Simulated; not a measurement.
Values are calculated unless marked as measured or tabulated.
Problem. Level of theory: non-relativistic Kohn-Sham, exchange-only LDA, spin-polarised, spherical densities, point nucleus; open shells are filled with parallel spins first (spin-orbit coupling, left out, can overturn this in heavy ions) (a radial shooting solver on a logarithmic mesh with Libxc functionals). Response by self-consistent Sternheimer equations with the Hartree and adiabatic exchange-only LDA kernel. For heavy and open-shell atoms this level of theory can miss by tens of per cent. Estimate the static dipole polarisabilities of Hs+ ([Rn] 5f14 6d5 7s2) and Ge ([Ar] 3d10 4s2 4p2) and the C6 coefficients of the three pairs.

Solution. alpha = 61.48 and 50.94 bohr^3; C6 = 666.4 (Hs+-Hs+), 548.0 (Hs+-Ge), 454.0 (Ge-Ge) hartree bohr^6.

Timing: of two timed runs behind this, the shorter needed 0.82 s of wall time and the longer 2.3 s, on one thread (processor not recorded).
